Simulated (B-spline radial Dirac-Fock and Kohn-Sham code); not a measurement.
Magnetic form factor of the 3d shell of Cf⁷⁴⁺

System: californium as Cf⁷⁴⁺, configuration [Ar] 3d6.

The run's input, task.json:

```json
{"items": [{
  "Z": 98,
  "q": 74,
  "cfg": [[1, 0, 2], [2, 0, 2], [2, 1, 6], [3, 0, 2], [3, 1, 6], [3, 2, 6]],
  "A": 251,
  "rrms": 5.8435,
  "do": ["scatter"],
  "s": [0.0, 0.05, 0.1, 0.15, 0.2, 0.25, 0.3, 0.35, 0.4, 0.45, 0.5, 0.6, 0.7, 0.8, 0.9, 1.0, 1.1, 1.2, 1.4, 1.6, 1.8, 2.0, 2.5, 3.0, 3.5, 4.0, 5.0, 6.0],
  "pz": [0, 0.1, 0.2, 0.3, 0.4, 0.5, 0.6, 0.8, 1.0, 1.2, 1.4, 1.6, 1.8, 2.0, 2.5, 3.0, 4.0, 5.0, 7.0, 10.0, 15.0, 20.0, 30.0, 40.0, 60.0, 100.0],
  "hv_scatter": [1000, 2000, 5000, 8047.8, 17479.3, 20000, 50000, 1000000]
}]}
```

Run with: `python xray_run.py task.json out`

The computed values come from a radial atomic solver: Dirac-Fock orbitals of the configuration average with a finite nucleus. ⟨j_K⟩ is the integral of the 3d radial density with the spherical Bessel function j_K(4πsr), s = sin θ/λ.

```
s (Å⁻¹)    ⟨j0⟩    ⟨j2⟩    ⟨j4⟩
      0  1.0000  0.0000  0.0000
   0.05  0.9997  0.0001  0.0000
    0.1  0.9988  0.0005  0.0000
   0.15  0.9972  0.0011  0.0000
    0.2  0.9950  0.0020  0.0000
   0.25  0.9923  0.0031  0.0000
    0.3  0.9889  0.0044  0.0000
   0.35  0.9849  0.0060  0.0000
    0.4  0.9803  0.0078  0.0000
   0.45  0.9751  0.0099  0.0000
    0.5  0.9694  0.0122  0.0001
    0.6  0.9562  0.0173  0.0001
    0.7  0.9409  0.0233  0.0002
    0.8  0.9235  0.0301  0.0004
    0.9  0.9042  0.0375  0.0006
      1  0.8831  0.0455  0.0009
    1.1  0.8604  0.0541  0.0013
    1.2  0.8361  0.0630  0.0018
    1.4  0.7838  0.0820  0.0032
    1.6  0.7274  0.1017  0.0052
```

Radial moments of the shell: ⟨r²⟩ = 0.01687, ⟨r⁴⟩ = 0.0004773, ⟨r⁶⟩ = 2.037e-05 in powers of bohr.
